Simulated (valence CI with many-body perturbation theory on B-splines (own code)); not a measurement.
Values are calculated unless marked as measured or tabulated.
Mt XCVII: input, log and results

Method: relativistic CI+MBPT: three valence electrons over a frozen Dirac-Fock core [Ne], a basis of 6 s, 6 p, 5 d, 3 f, 1 g functions for each j, with the one-electron correlation potential Σ1 (screened to all orders), the two-electron term Σ2, the three-electron term Σ3, Breit, model QED; selected single and double excitations, second order for the rest, scaled by the run's own slope (own B-spline code, finite nucleus).

Command, and the settings that its task file holds:

```sh
python run_cv.py task.json out
```

```
atom Mt  Z=109  mass_number=277  rms_radius_fm=6.0196
core [Ne]
valence 3s2 3p1
avg = 1
basis = S
breit = 1
cap = 10000
capref = 1200
cscale = 1
de = 0.0
dress = 0
eps = 2e-08
extrap = 1
h = 0.27
hh = 1
l2 = 3
lcore = 6
maxit = 2
n2 = 5
natural = 1
nlev = 20
nno = [3, 3, 3, 2, 1]
nroot = 26
nsp = [3, 3, 2, 1, 0]
pt2 = 1
qed = 1
rpa = 1
s1 = 1
s2 = 1
s3 = 1
screen = 1
tol = 2e-05
whole = 1
```

It took 8.7 s on 1 thread of Arm Neoverse V1, with other jobs on the host.

Log. The first blocks belong to the next ion, which gives the ionisation energy. Fields: 2J, parity (1 odd), roots, reference size, generating configurations, candidates as configurations/state functions, variational space P, stored matrix elements, Davidson steps; e2 is the range of second-order energies in hartree. The first line gives the box (bohr), its intervals, the orbitals and the steps of their self-consistent field. Window is the range of levels sought, series limit the energy at which the first omitted orbital would enter, core excitation an estimate of the first excitation out of the core, left out the lowest levels not solved, and shifts from estimates the range by which levels moved from their first estimate, all in cm⁻¹.

```
rmax 0.9 intervals 52 orbitals 36 references ['3s2 3p', '3s2 3d', '3s 3p2', '3s 3p 3d', '3p3'] scf 2 t 0.6
2J=0 par=0 roots 2 ref 15 generators 2 cand 92/92 P 107/107 nnz 0 it 0
   second order: generators 4 cand 0/0 e2 -0.00000 -0.00000
2J=0 par=1 roots 2 ref 11 generators 2 cand 73/73 P 84/84 nnz 0 it 0
   second order: generators 2 cand 0/0 e2 -0.00000 -0.00000
reference levels 433, estimated 88, window 44120497 1/cm; series limit 103101083, core excitation 142059155
2J=1 par=1 roots 3 ref 37 generators 4 cand 36/46 P 1099/1633 nnz 0 it 2
2J=1 par=1 roots 3 ref 37 generators 5 cand 51/78 P 1115/1654 nnz 0 it 2
   second order: generators 9 cand 35/57 e2 -0.00000 -0.00000
2J=1 par=0 roots 4 ref 41 generators 6 cand 83/103 P 1110/1646 nnz 0 it 2
2J=1 par=0 roots 4 ref 41 generators 7 cand 54/69 P 1134/1675 nnz 0 it 2
   second order: generators 9 cand 30/40 e2 -0.00000 -0.00000
2J=3 par=1 roots 6 ref 60 generators 6 cand 136/280 P 1281/2658 nnz 1.2e+06 it 2
2J=3 par=1 roots 6 ref 60 generators 9 cand 94/182 P 1304/2709 nnz 1.2e+06 it 2
   second order: generators 13 cand 71/131 e2 -0.00000 -0.00000
2J=3 par=0 roots 6 ref 65 generators 6 cand 86/157 P 1288/2664 nnz 1.2e+06 it 2
2J=3 par=0 roots 6 ref 65 generators 10 cand 88/160 P 1301/2689 nnz 1.2e+06 it 2
   second order: generators 12 cand 75/135 e2 -0.00000 -0.00000
2J=5 par=0 roots 5 ref 63 generators 7 cand 234/540 P 1268/2827 nnz 1.3e+06 it 2
2J=5 par=0 roots 5 ref 63 generators 9 cand 123/276 P 1297/2886 nnz 1.4e+06 it 2
   second order: generators 11 cand 94/217 e2 -0.00000 -0.00000
2J=5 par=1 roots 4 ref 55 generators 5 cand 228/538 P 1233/2795 nnz 1.3e+06 it 2
2J=5 par=1 roots 4 ref 55 generators 5 cand 137/297 P 1261/2854 nnz 1.4e+06 it 2
   second order: generators 8 cand 109/238 e2 -0.00000 -0.00000
2J=7 par=1 roots 2 ref 36 generators 3 cand 184/418 P 1067/2353 nnz 0 it 2
2J=7 par=1 roots 2 ref 36 generators 4 cand 133/303 P 1097/2417 nnz 0 it 2
   second order: generators 4 cand 103/239 e2 -0.00000 -0.00000
left out: unestimated 67518137, estimated 47060973, shifts from estimates -0 to 1
operators 0.5
```

The Davidson iterations stopped at their limit. The settings are bad on purpose, so the numbers may not be properties of the ion.

No measured spectrum was set against this ion. As an estimate, large intervals hold to a few tenths of a per cent, small ones and those within an open d or f shell to about a per cent.

```
Valence energy                            : -2048.451 hartree
Ionisation energy                         : 18167 eV (NIST: 18200 ± 400 eV (theoretical))
Reference configurations for the orbitals : 3s2 3p, 3s2 3d, 3s 3p2, 3s 3p 3d, 3p3
Radial orbitals                           : 36
Box radius                                : 0.869 bohr
Largest variational space                 : 2886
Lowest levels                             : (3s^2 3p1/2) J=1/2 0.00, (3s 3p1/2^2) J=1/2 23.50, (3s^2 3p3/2) J=3/2 190.66, (3s 3p1/2 3p3/2) J=3/2 [a] 210.03, (3s 3p1/2 3p3/2) J=5/2 212.33, (3s 3p1/2 3p3/2) J=3/2 [b] 213.98, (3s 3p1/2 3p3/2) J=1/2 216.01, (3s^2 3d3/2) J=3/2 219.91, (3s 3p1/2 3d3/2) J=3/2 [a] 235.11, (3s 3p1/2 3d3/2) J=5/2 237.61, (3p1/2^2 3p3/2) J=3/2 237.97, (3s 3p1/2 3d3/2) J=1/2 241.33, (3s 3p1/2 3d3/2) J=3/2 [b] 243.22, (3s^2 3d5/2) J=5/2 253.49 Ry
```

Levels are named by their leading jj configuration (3d3/2^4 stands for four electrons in 3d with j = 3/2), which in mixed levels can hold well under half, so a name can repeat and another be missing. Letters in brackets count levels of one name in rising energy.
